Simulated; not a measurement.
The numbers below are computed, except where a source is named.
Lr+, 102 electrons, occupied as [Rn] 5f14 7s2.

Level of theory: scalar-relativistic Kohn-Sham, exchange-only PBE, spin-polarised, spherical densities, finite nucleus; Fermi nuclear charge, rms radius 5.95 fm (estimated from 0.836 A^(1/3) + 0.57 fm) (a radial shooting solver on a logarithmic mesh with Libxc functionals).

Energy parts (hartree):
| part | energy |
|---|---|
| total | -37485.2288 |
| kinetic | 46603.7018 |
| electron-nucleus | -97198.2784 |
| Hartree | 13684.4480 |
| exchange | -575.1001 |

Orbitals (lengths in bohr, moments of r in powers of bohr; <r^-3> diverges for s and p1/2; r(max) is where P^2 peaks):
orbital,occ.,eigenvalue (hartree),<1/r>,r(max),<r^-3>
1s,2,-5650.444,153.0,0.006493,-
2s,2,-1105.829,36.15,0.04015,-
2p,6,-876.0103,27.99,0.03566,78120
3s,2,-289.0654,13.14,0.1147,-
3p,6,-226.8404,10.90,0.1206,19830
3d,10,-182.0703,9.952,0.09920,1956
4s,2,-78.44154,5.761,0.2543,-
4p,6,-58.21902,4.888,0.2777,5528
4d,10,-41.15545,4.402,0.2801,507.7
4f,14,-24.23517,4.060,0.2385,117.9
5s,2,-18.52993,2.686,0.5142,-
5p,6,-11.98295,2.260,0.5788,1464
5d,10,-6.05452,1.903,0.6429,113.8
6s,2,-2.84449,1.137,1.071,-
6p,6,-1.34471,0.8589,1.316,216.7
5f,14,-0.67915,1.346,0.7626,14.72
7s,2,-0.39453,0.3865,2.786,-
6d,0,-0.26484,0.4700,2.028,5.484
7p,0,-0.20343,0.2626,4.031,16.50

The highest occupied level is 7s at -10.736 eV. The density falls to 0.001 e/bohr^3 at r = 4.60 bohr.

Run time: the run behind this took 0.39 s on one thread (processor not recorded).
